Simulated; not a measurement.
Results of a calculation; reference values are marked as such.
All-electron atom: Te2+ in [Kr] 4d10 5s2 5p2 (the NIST ground configuration). Code: a radial shooting solver on a logarithmic mesh with Libxc functionals. Model: Dirac Kohn-Sham, BLYP, spin-unpolarised, spherical densities, finite nucleus; open shells are shared between the two j in proportion to 2j + 1; Fermi nuclear charge, rms radius 4.7423 fm.

Normalised radial functions P(r) = r R(r) (large component), r in bohr:

r           4p1/2    5s1/2
0.004011   0.0196   0.0699
0.00535    0.0302   0.0843
0.007135   0.0465   0.0986
0.009441   0.0707   0.1102
0.01259    0.1079   0.1159
0.01679    0.1615   0.1096
0.02222    0.2320   0.0856
0.02964    0.3208   0.0368
0.03921    0.4102  -0.0339
0.0523     0.4729  -0.1177
0.06976    0.4514  -0.1803
0.0923     0.2901  -0.1752
0.1231    -0.0426  -0.0667
0.1642    -0.4556   0.1215
0.2172    -0.7113   0.2673
0.2898    -0.5559   0.2227
0.3865     0.0821  -0.0579
0.5113     0.8496  -0.3616
0.682      1.2780  -0.3854
0.9096     1.1133  -0.0048
1.204      0.6470   0.5071
1.605      0.2434   0.8147
2.141      0.0563   0.7476
2.833      0.0076   0.4570
3.778      0.0005   0.1775
5.039      0.0000   0.0403
6.668      0.0000   0.0049

4p1/2: eigenvalue -140.20 eV, 2 radial nodes at r = 0.119, 0.375 bohr, <r> = 0.801 bohr, 90 % of the charge inside 1.17 bohr. 5s1/2: eigenvalue -32.619 eV, 4 radial nodes at r = 0.0346, 0.137, 0.368, 0.912 bohr, <r> = 1.98 bohr, 90 % of the charge inside 2.86 bohr.

Timing: the calculation behind this took 0.13 s of wall time on one thread (processor not recorded).
